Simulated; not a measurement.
The numbers below are computed, except where a source is named.
All-electron atom: P+ in [Ne] 3s2 3p2.

Code: a radial shooting solver on a logarithmic mesh with Libxc functionals. Model: scalar-relativistic Kohn-Sham, r2SCAN, spin-polarised, spherical densities, finite nucleus; open shells are filled with parallel spins first; meta-GGA in the generalised Kohn-Sham scheme; Fermi nuclear charge, rms radius 3.1889 fm.

Energy parts (eV):
| part | energy |
|---|---|
| total | -9298.360 |
| kinetic | 9328.571 |
| electron-nucleus | -22035.989 |
| Hartree | 4032.151 |
| exchange-correlation | -623.094 |

Orbitals (lengths in bohr, moments of r in powers of bohr; r(90%) holds 90 % of the orbital's charge):
orbital	occ.	eigenvalue (eV)	<1/r>	<r^4>	r(90%)	<r>
1s up	1	-2107.334	14.65	0.0005421	0.185	0.1036
1s down	1	-2106.994	14.65	0.0005417	0.185	0.1036
2s up	1	-188.9872	2.837	0.1867	0.812	0.5173
2s down	1	-188.7693	2.834	0.1857	0.812	0.5174
2p up	3	-137.5977	2.714	0.1902	0.808	0.4841
2p down	3	-137.1839	2.712	0.1881	0.808	0.4841
3s up	1	-24.9409	0.7405	23.98	2.75	1.829
3s down	1	-21.9679	0.7409	24.94	2.77	1.836
3p up	2	-15.3205	0.6316	45.91	3.23	2.110
3p down	0	-12.4969	0.6272	48.33	3.28	2.131

The highest occupied level is 3p up at -15.320 eV. The electron density at the nucleus is 2392 e/bohr^3 (large components only). For comparison, the ionisation energy in NIST's Atomic Spectra Database is 19.769 eV (semi-empirical). In exact Kohn-Sham theory the highest level is minus the ionisation energy, but local and semilocal functionals leave it too shallow, through self-interaction and a potential that decays too fast; potentials with the right tail come closer. Summed over all electrons, <r^2> = 20.55 bohr^2, which gives a Langevin (diamagnetic) susceptibility term of -16.3 x 10^-6 cm^3/mol.

Timing: the calculation behind this took 0.15 s of wall time on one thread (processor not recorded).
